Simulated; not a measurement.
Reactions of `F[SiH2][CH2][AlH2]`.

Isolated molecules relaxed with PBE0-D4/def2-TZVP; ΔE leaves out vibrations. CCSD(T)/CBS adds triple-zeta CCSD(T) − MP2 to the extrapolated MP2 energy (def2 sets, frozen cores). This one scheme is used for every species. Functionals use def2-TZVPP. B3LYP here is the variant with VWN-RPA as its local correlation; programs differ in this. Each species was taken in one conformer, which may not be the lowest.

```csv
reaction,MP2/CBS(def2) (kcal/mol),HF/CBS(def2) (kcal/mol),B3LYP-D4 (kcal/mol),ωB97M-V (kcal/mol),CCSD(T)/CBS(def2) (kcal/mol)
`F[SiH2][CH2][AlH2]` + `N[SiH2][SiH3]` → `[AlH2][NH][SiH2][SiH3]` + `C[SiH2]F`,-23.4,-24.6,-23.9,-22.7,-23.2
`F[SiH2][CH2][AlH2]` + HCl → `F[SiH2]Cl` + `[CH3][AlH2]`,-20.1,-22.6,-20.0,-19.8,-19.3
`F[SiH2][CH2][AlH2]` + `O[SiH2]F` → `F[SiH2]O[SiH2]F` + `[CH3][AlH2]`,-25.2,-31.4,-26.3,-24.8,-25.2
`F[SiH2][CH2][AlH2]` + `C[CH]1[AlH][AlH]1` → `[CH3][AlH][CH2][SiH2]F` + `[CH2]1[AlH][AlH]1`,-14.1,-13.3,-13.6,-14.4,-14.0
`F[SiH2][CH2][AlH2]` + `C[NH][AlH2]` → `C[N]([AlH2])[AlH2]` + `C[SiH2]F`,-17.8,-17.2,-17.5,-16.9,-17.3
`F[SiH2][CH2][AlH2]` + HCl → `[AlH2][Cl]` + `C[SiH2]F`,-37.8,-41.8,-37.6,-37.2,-37.1
`F[SiH2][CH2][AlH2]` + NH₃ → `N[SiH2]F` + `[CH3][AlH2]`,-11.7,-14.9,-12.5,-12.1,-11.5
`F[SiH2][CH2][AlH2]` + HCl → `[AlH2][CH2]Cl` + `F[SiH3]`,24.8,20.9,22.6,24.0,24.1
`F[SiH2][CH2][AlH2]` + `F[SiH3]` → `F[SiH2]C[SiH2]F` + `[AlH3]`,1.8,1.0,1.3,1.1,1.5
```

Largest T1 diagnostic: 0.014, for `[CH2]1[AlH][AlH]1`.

Wall times of runs on species here (2 to 13 atoms): PBE0-D4/def2-TZVPP single point (21 runs), 0.2 to 7.5 s each; B97M-V/def2-TZVPP single point (19 runs), 0.7 to 16 s each; PBE0-D4/def2-TZVP relaxation (21 runs), 0.65 s to 1.7 min each; PBE0-D4/def2-TZVP vibrational analysis (18 runs), 1.5 s to 3.5 min each. They ran on 2 to 4 threads of various AMD EPYC, Arm Neoverse and Intel Xeon processors (where recorded). Some hosts were shared, so the times are rough. The program was a development build.
